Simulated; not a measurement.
Consider the ligand exchange at the Si–F bond: `CC[Si]F` + NH₃ → `CC[Si]N` + H–F.

Computed with an electronic-structure code on PBE0-D4/def2-TZVP structures; ΔE is electronic, products minus reactants. CBS: MP2 limit from def2 TZ/QZ plus the TZ coupled-cluster correction, frozen cores. This one scheme is used for every species. Functionals use def2-TZVPP. HSE06 is defined as in plane-wave codes. Each species was taken in one conformer, which may not be the lowest.

| level | ΔE (eV) |
| --- | --- |
| B97M-V | 0.61 |
| r2SCAN0-D4 | 0.50 |
| r2SCAN | 0.53 |
| HSE06 | 0.50 |
| BHLYP | 0.63 |
| HF/def2-TZVPP | 0.69 |
| HF/def2-QZVPP | 0.71 |
| MP2/def2-QZVPP | 0.46 |

Task: What does CCSD(T)/CBS give? (Best estimate.)

Result: The calculation gave: +0.50 eV. The listed levels differ from it by 0.11, 0.00, 0.03, 0.00, 0.13, 0.19, 0.21, -0.04 eV.

Largest T1 diagnostic among the species: 0.013.

Leaving LDA and LC-ωPBE aside and taking each functional with its dispersion term where it has one, the values, not all of them listed here, spread over 0.18 eV, from revPBE-D4 to B97M-V. LDA lies −0.12 eV from PBE without D4. In def2-TZVPP, CCSD(T) changes the Hartree–Fock value by −0.20 eV (the triples alone add −0.03 eV) and MP2 changes it by −0.24 eV. The D4 term adds −0.07 eV with B3LYP and −0.04 eV with PBE0; it sums over pairs of atoms, weighted by their polarisabilities, and B3LYP, whose exchange is more repulsive, gets the larger term.

B3LYP here is the variant with VWN-RPA as its local correlation; programs differ in this.

CCSD(T)/CBS has its own doubt, a few kJ/mol and more with outer-core shells, so smaller differences from it don't rank the levels.

Wall-clock times of runs on species here (2 to 11 atoms): LC-wPBE/def2-TZVPP single point, 0.75 s; PBE0-D4/def2-TZVPP single point (4 runs), 0.15 to 4.4 s each; r2SCAN0-D4/def2-TZVPP single point (4 runs), 0.45 to 8 s each; CCSD(T)/def2-QZVPP single point (2 runs), 0.75 to 10 s each; CCSD(T)/def2-TZVPP single point (4 runs), 0.25 to 98 s each; PBE0-D4/def2-TZVP vibrational analysis (4 runs), 1.2 s to 4.2 min each. They ran on 2 threads of AMD EPYC 7R13 (where recorded). Some hosts were shared, and the program was a development build.
